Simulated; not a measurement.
A set of 12 reactions (ligand exchange), with CCSD(T)/CBS values in kJ/mol:

```csv
reaction,ΔE
`C[Si]C` + HCl → `C[Si]Cl` + CH₄,-148.1
`[CH3][W](=[NH])(=[NH])[F]` + NH₃ → `[NH]=[W](=[NH])([NH2])[F]` + CH₄,-81.5
`[F][GeH]([F])[Cl]` + `C=N` → `C=[N][GeH]([F])[Cl]` + H–F,42.7
`[NH2][Mg][SH]` + HCl → `[SH][Mg][Cl]` + NH₃,-141.9
`C[CH2][Ga]([OH])[OH]` + H–F → `[OH][Ga]([OH])[F]` + `CC`,-80.8
`FC[SiH2]Br` + `[NH2][AlH2]` → `FC[SiH2][NH][AlH2]` + HBr,15.3
`CC(F)BF` + `[OH][AlH][SH]` → `[OH][AlH][S]BF` + `CCF`,-99.9
`F[SiH](F)S[SiH3]` + `O[SiH2]S` → `F[SiH](F)O[SiH2]S` + `[SiH3]S`,-67.1
`CSC([SiH3])S` + `OPS` → `OP([SiH3])S` + `CSCS`,-17.8
`CC[NH][SnH3]` + `O[SiH2][SiH3]` → `[SiH3][SiH2][O][SnH3]` + `CCN`,-47.8
`CC(C)NB(F)Cl` + CH₃SH → `CSB(F)Cl` + `CC(C)N`,55.9
`[CH3][Al]([F])[CH2][SiH3]` + `NC(Cl)=[Se]` → `[SiH3]NC(Cl)=[Se]` + `[CH3][Al]([CH3])[F]`,-38.4
```

Gas-phase electronic energies from the program, PBE0-D4/def2-TZVP geometries. CCSD(T)/CBS adds triple-zeta CCSD(T) − MP2 to the extrapolated MP2 energy (def2 sets, frozen cores). This one scheme is used for every species. DFT in def2-TZVPP. B3LYP here is the variant with VWN-RPA as its local correlation; programs differ in this. Elements past krypton have def2 core potentials. For Br, Ga, Ge, Mg, Se, Sn, W outer-core shells are correlated without core-valence functions, which leaves a few kJ/mol of doubt a bond. Scalar relativity is left out up to krypton. Each species was taken in one conformer, which may not be the lowest. Close contacts that the SMILES don't draw, and that count in the energies: Al···F 2.01 Å in `FC[SiH2][NH][AlH2]`; F···Al 2.04 Å in `[OH][AlH][S]BF`.

**Question.** Give the mean, mean absolute and largest difference (level minus CCSD(T)/CBS, kJ/mol) for: PBE-D4, r2SCAN-D4, PBE0-D4, B3LYP-D4, ωB97M-V, B2PLYP, PBE, B3LYP, SCS-MP2/def2-TZVPP, CCSD/def2-TZVPP, CCSD(T)/def2-TZVPP, MP2/def2-QZVPP, SCS-MP2/def2-QZVPP, HF/CBS(def2). (An estimate is asked.)

**Answer.** The program gave:
```csv
level,mean,mean absolute,largest
PBE-D4,1.5,6.7,18.8
r2SCAN-D4,-2.5,6.2,-17.2
PBE0-D4,0.5,5.1,11.1
B3LYP-D4,-1.4,5.0,-12.9
ωB97M-V,-0.2,3.8,-12.0
B2PLYP,-1.8,5.6,-20.7
PBE,1.7,8.6,16.9
B3LYP,-1.0,8.4,-22.2
SCS-MP2/def2-TZVPP,-1.3,3.9,-18.5
CCSD/def2-TZVPP,-0.1,4.4,-15.4
CCSD(T)/def2-TZVPP,-0.3,3.2,-12.2
MP2/def2-QZVPP,-1.0,2.9,-6.6
SCS-MP2/def2-QZVPP,-1.3,3.3,-13.3
HF/CBS(def2),-4.8,16.2,-44.9
```

The largest T1 diagnostic in the set is 0.020, for `[CH3][W](=[NH])(=[NH])[F]` (customary mark 0.02).

CCSD(T)/CBS is a level of theory with its own doubt, and the functionals carry their triple-zeta basis error, so these figures describe this set and don't rank the functionals.

Wall times of runs on species here (2 to 15 atoms): PBE-D4/def2-TZVPP single point (44 runs), 0.2 to 16 s each on 2 to 4 threads, plus one NVIDIA H100 GPU for one of the runs; B3LYP-D4/def2-TZVPP single point (44 runs), 0.25 to 10 s each on 2 to 4 threads, plus one NVIDIA H100 GPU for one of the runs; B97M-V/def2-TZVPP single point (36 runs), 0.45 to 28 s each on 2 to 4 threads; CCSD(T)/def2-QZVPP single point (9 runs), 0.75 s to 4.8 min each on 2 to 4 threads; PBE0-D4/def2-TZVP relaxation (44 runs), 0.65 s to 5.7 min each on 2 to 4 threads, plus one NVIDIA H100 GPU for one of the runs; PBE0-D4/def2-TZVP vibrational analysis (36 runs), 1.2 s to 3.7 min each on 2 to 4 threads. They ran on various AMD EPYC, Arm Neoverse and Intel Xeon processors (where recorded). Some hosts and some GPUs were shared with other jobs. The program was a development build.
